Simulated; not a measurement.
Neutral technetium, 43 electrons, occupied as [Kr] 4d4.75 5s2 6s0.25 (fractional occupations, a model configuration). All-electron calculation, Dirac Kohn-Sham, PBE, spin-unpolarised, spherical densities, point nucleus; open shells are shared between the two j in proportion to 2j + 1. Program: a radial shooting solver on a logarithmic mesh with Libxc functionals.

X-ray form factor f0, the Fourier transform of the density (f0(0) = 43):

| sin(theta)/lambda (1/angstrom) | f0 (electrons) |
|---|---|
| 0.05 | 41.784 |
| 0.1 | 39.423 |
| 0.15 | 36.606 |
| 0.2 | 33.867 |
| 0.25 | 31.360 |
| 0.3 | 29.097 |
| 0.4 | 25.274 |
| 0.5 | 22.317 |
| 0.6 | 20.021 |
| 0.8 | 16.461 |
| 1 | 13.461 |
| 1.25 | 10.362 |
| 1.5 | 8.176 |
| 2 | 5.959 |

Time and hardware: the run behind this took 0.21 s on one thread (processor not recorded).
